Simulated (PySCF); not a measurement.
C₂H₉FSi₂, SMILES [SiH2]([SiH2]CC)F. Heavy atoms are numbered as in [CH3:1][CH2:2][SiH2:3][SiH2:4][F:5]. Hydrogens are named by the atom that carries them.

Geometry optimised at PBE0-D3(BJ)/def2-SVP. This is a generated structure with no PubChem entry under its InChIKey; it may be hypothetical. The values are those of a single conformer.

Computed with PBE0/def2-TZVP (PySCF).

ESP charges are fitted to the potential on shells at 1.4 to 2.0 van der Waals radii. Atomic charges (e), one atom of each kind:

```tsv
atom	Löwdin	IAO	ESP fit	Mulliken	meta-Löwdin
C1 (CH3)	-0.34	-0.42	-0.44	-0.37	-0.33
C2 (CH2)	-0.43	-0.53	0.15	-0.32	-0.42
Si3 (SiH2)	0.17	0.44	0.09	0.08	0.34
Si4 (SiH2)	0.10	0.81	0.32	(withheld)	0.69
F5	-0.04	-0.55	-0.25	(withheld)	-0.51
H on C1	0.12	0.14	0.12	(withheld)	0.11
H on C2	0.15	0.15	0.02	0.14	0.12
H on Si3	-0.02	-0.11	-0.05	-0.01	-0.08
H on Si4	-0.04	-0.13	-0.05	(withheld)	-0.10
```

**Question.** Fill in the missing entries. (An estimate is asked for; the answer gives what the named calculation found.)

**Answer.** 
- Si4 (SiH2), Mulliken: 0.39
- F5, Mulliken: -0.34
- H on C1, Mulliken: 0.13
- H on Si4, Mulliken: -0.03

Computed Mayer and Wiberg (Löwdin basis) orders of the bonds:
```json
[
 {"bond": "C1–C2", "Mayer": "1.00", "Wiberg": "1.33"},
 {"bond": "C2–Si3", "Mayer": "1.01", "Wiberg": "1.16"},
 {"bond": "Si3–Si4", "Mayer": "0.96", "Wiberg": "1.10"},
 {"bond": "Si4–F5", "Mayer": "1.04", "Wiberg": "1.68"}
]
```
